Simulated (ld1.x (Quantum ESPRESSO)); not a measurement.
Scattering properties, TM potential for Rn

ld1.x (Quantum ESPRESSO) 7.5 input, shortened:

```
&input
   title='Rn', zed=86., rel=1, dft='PBESOL', iswitch=3,
   config='[Xe] 4f14 5d10 6s2 6p6'
 /
 &inputp
   pseudotype=2, tm=.true., lloc=0,
   nlcc=.true., new_core_ps=.true.
 /
2
6P  2  1   6.00   0.00  1.85  1.85  0.0
6S  1  0   2.00   0.00  1.65  1.65  0.0
 &test
   configts(1)='6s2 6p6'
 /
```

The phase is arctan(r·u′/u) with u = r·R(r), unwrapped; energies in Ry, scanned from -4 to 5 Ry. A pole is an energy at which the radial function vanishes at the test radius. The pseudo phase is shifted by a multiple of π to meet the all-electron one at the reference energy, and phase errors are pseudo minus all-electron; the curves can meet again beyond the range given. Levels narrower than the energy grid can be missing from the lists of poles.

Q: For each channel, where are the poles, and over which energies does the pseudopotential scatter like the atom?

A:

| channel | radius (bohr) | reference energy (Ry) | poles, all-electron | poles, pseudo | unbroken range about the reference energy with phases within 0.05 rad | phase error 1 Ry above the reference energy (rad) |
| --- | --- | --- | --- | --- | --- | --- |
| s | 1.99 | -1.61 | 1.54 | 1.37 | below 4.0 | -0.003 |
| p | 1.99 | -0.57 | 4.57 | 3.86 | below 4.9 | -0.013 |

Phases in the s channel:

```
E (Ry)  all-electron  pseudo
 -4.00         1.107   1.102
 -3.52         1.001   0.995
 -3.04         0.816   0.809
 -2.56         0.451   0.444
 -2.08        -0.205  -0.207
 -1.60        -0.815  -0.815
 -1.12        -1.138  -1.139
 -0.64        -1.305  -1.308
 -0.16        -1.404  -1.408
  0.32        -1.470  -1.476
  0.80        -1.517  -1.525
  1.28        -1.554  -1.564
  1.76        -1.584  -1.597
  2.24        -1.610  -1.628
  2.72        -1.634  -1.657
  3.20        -1.657  -1.686
  3.68        -1.679  -1.719
  4.16        -1.702  -1.758
  4.64        -1.727  -1.807
```

Timing: the calculation behind this took 1.1 s of wall time on one thread (processor not recorded).
